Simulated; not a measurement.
Values are calculated unless marked as measured or tabulated.
Effect of the nuclear size on neutral francium, [Rn] 7s1. Level of theory: Dirac Kohn-Sham, relativistic LDA (MacDonald-Vosko exchange, VWN5 correlation), spin-unpolarised, spherical densities, finite nucleus; Fermi nuclear charge, rms radius 5.6951 fm (a radial shooting solver on a logarithmic mesh with Libxc functionals). The rms radius is varied about that value; shifts are against it.

[
 {"rms radius (fm)": "4.5675", "total energy shift (eV)": "-79.5", "density at nucleus (e/bohr^3)": "4.484e+06", "1s1/2 shift (meV)": "-31100", "2s1/2 shift (meV)": "-4960", "5p1/2 shift (meV)": "0.377", "6s1/2 shift (meV)": "-10.6", "6p1/2 shift (meV)": "1.12", "7s1/2 shift (meV)": "-0.549", "7p1/2 (empty) shift (meV)": "0.371"},
 {"rms radius (fm)": "5.211", "total energy shift (eV)": "-35.2", "density at nucleus (e/bohr^3)": "4.2e+06", "1s1/2 shift (meV)": "-13800", "2s1/2 shift (meV)": "-2200", "5p1/2 shift (meV)": "0.163", "6s1/2 shift (meV)": "-4.70", "6p1/2 shift (meV)": "0.494", "7s1/2 shift (meV)": "-0.243", "7p1/2 (empty) shift (meV)": "0.164"},
 {"rms radius (fm)": "5.6951", "total energy shift (eV)": "0", "density at nucleus (e/bohr^3)": "4.019e+06", "1s1/2 shift (meV)": "0.000", "2s1/2 shift (meV)": "0.000", "5p1/2 shift (meV)": "0.000", "6s1/2 shift (meV)": "0.000", "6p1/2 shift (meV)": "0.000", "7s1/2 shift (meV)": "0.000", "7p1/2 (empty) shift (meV)": "0.000"},
 {"rms radius (fm)": "6.1963", "total energy shift (eV)": "38.1", "density at nucleus (e/bohr^3)": "3.854e+06", "1s1/2 shift (meV)": "14900", "2s1/2 shift (meV)": "2380", "5p1/2 shift (meV)": "-0.168", "6s1/2 shift (meV)": "5.08", "6p1/2 shift (meV)": "-0.534", "7s1/2 shift (meV)": "0.263", "7p1/2 (empty) shift (meV)": "-0.177"},
 {"rms radius (fm)": "6.8968", "total energy shift (eV)": "94.0", "density at nucleus (e/bohr^3)": "3.653e+06", "1s1/2 shift (meV)": "36700", "2s1/2 shift (meV)": "5860", "5p1/2 shift (meV)": "-0.402", "6s1/2 shift (meV)": "12.5", "6p1/2 shift (meV)": "-1.31", "7s1/2 shift (meV)": "0.649", "7p1/2 (empty) shift (meV)": "-0.438"}
]

Slopes of the eigenvalues against <r^2> in GHz/fm^2, as finite differences over the two radii next to the reference (eigenvalue slopes, not the field-shift constants of lines): 1s1/2 616000, 2s1/2 98400, 5p1/2 -7.12, 6s1/2 210, 6p1/2 -22.1, 7s1/2 10.9, 7p1/2 (empty) -7.35.

Time and hardware: 5 timed runs behind this took 0.29 to 0.32 s of wall time each (median 0.31 s), on one thread (processor not recorded).
